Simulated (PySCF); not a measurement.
(E)1-methoxy-3-methyl-1-butene, C₆H₁₂O.
SMILES with atom numbers: `[CH3:1][O:2]/[CH:3]=[CH:4]/[CH:5]([CH3:6])[CH3:7]` (hydrogens: H8, H9, H10 on C1; H11 on C3; H12 on C4; H13 on C5; H14, H15, H16 on C6; H17, H18, H19 on C7)

Structure used (PBE0-D3(BJ)/def2-SVP), in Å, numbered top down from 1:
```
atom  x, y, z in Å
C1     2.7175   -0.1366   -0.4641
O2     1.9352    0.9220   -0.9370
C3     0.6107    0.8592   -0.7154
C4    -0.0832   -0.0990   -0.0870
C5    -1.5737   -0.0404    0.0910
C6    -1.9492    0.0018    1.5722
C7    -2.2576   -1.2117   -0.6137
H8     3.7581    0.0841   -0.7350
H9     2.4198   -1.0976   -0.9221
H10    2.6427   -0.2380    0.6341
H11    0.1120    1.7407   -1.1329
H12    0.4241   -0.9773    0.3280
H13   -1.9328    0.8944   -0.3771
H14   -3.0411    0.0622    1.7070
H15   -1.6001   -0.9076    2.0898
H16   -1.4911    0.8675    2.0735
H17   -1.9213   -2.1729   -0.1897
H18   -3.3525   -1.1635   -0.4999
H19   -2.0225   -1.2209   -1.6886
```

Jobs on this species (19 atoms, 56 electrons) with PySCF (density fitting). Hardware of each: x86-64 server, one thread, shared host. Other jobs ran on the host; a repeat could differ by tens of per cent or more.

```json
{"level and settings": "delta-SCF UKS SCAN, pcX-2 on the ionised atom, pcseg-1 elsewhere, spin-free X2C", "work": "ΔSCF core ionisation, 6 holes", "basis functions": "189", "SCF cycles": "?", "wall time": "?"}
{"level and settings": "PBE0/pcSseg-1", "work": "shieldings, charges and field gradients", "basis functions": "179", "SCF cycles": "?", "wall time": "?"}
{"level and settings": "B3LYP/pcJ-1", "work": "spin–spin couplings from 18 perturbed nuclei, spin–dipole term left out", "basis functions": "309", "SCF cycles": "14", "wall time": "56 s"}
{"level and settings": "wB97X-D/def2-SVPD", "work": "10 singlets by full TDDFT, 4 Tamm–Dancoff triplets, polarisability, ΔSCF ions", "basis functions": "239", "SCF cycles": "14", "wall time": "62 s"}
{"level and settings": "PBE0-D3(BJ)/def2-SVP, grid level 1", "work": "geometry optimisation from a GFN2-xTB start", "basis functions": "158", "SCF cycles": "38", "wall time": "40 s"}
{"level and settings": "CAM-B3LYP/pcSseg-1", "work": "shieldings", "basis functions": "179", "SCF cycles": "13", "wall time": "20 s"}
```

Task: Fill in the missing figures.

Result: 
- delta-SCF UKS SCAN, pcX-2 on the ionised atom, pcseg-1 elsewhere, spin-free X2C; ΔSCF core ionisation, 6 holes: 48 s, 110 SCF cycles
- PBE0/pcSseg-1; shieldings, charges and field gradients: 16 s, 14 SCF cycles

Task: What do all jobs in the table cost together?

Result: About 4.0 min; the longest takes about 26 % of that, and about 3.9 times as long as the shortest.
